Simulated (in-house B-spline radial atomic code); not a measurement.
**Ionising the meitnerium ion Mt⁹²⁺ with different functionals**

Computed with a B-spline radial code for spherical atoms: scalar-relativistic (spin-free X2C) Hamiltonian, Fermi nucleus of rms radius 6.01962 fm, spin-polarised at highest spin, spherical fractional occupations for the functionals. The ionisation energy is the difference of two self-consistent energies, [Ne] 3s2 3p5 → [Ne] 3s2 3p4, without Breit or QED terms; ε is the level of the shell that loses the electron (its least bound occupied spin orbital). There is no spin-orbit coupling in this Hamiltonian.

Hybrids are left out here: with spherical fractional occupations of an open shell their exact exchange keeps a self-interaction that integer-occupation calculations don't have.

```
           method      rung  ΔSCF (eV)  -ε(3p) (eV)
LDA exchange-only       LDA    15415.7      15316.0
             AM05       GGA    15419.4      15320.0
             RPBE       GGA    15422.7      15323.7
             TPSS  meta-GGA    15423.8      15325.4
           r2SCAN  meta-GGA    15424.8      15328.3
```

(1) How do they compare with the NIST value?

## Answers

(1) NIST lists 14700 eV ± 400 (tabulated theory, ground level to ground level). Errors run from +715.7 to +724.8 eV; all lie within about twice that uncertainty, so the table can't rank the methods.

Run times: 5 timed runs behind this took 0.09 to 0.22 s of wall time each (median 0.11 s), on one thread (processor not recorded).
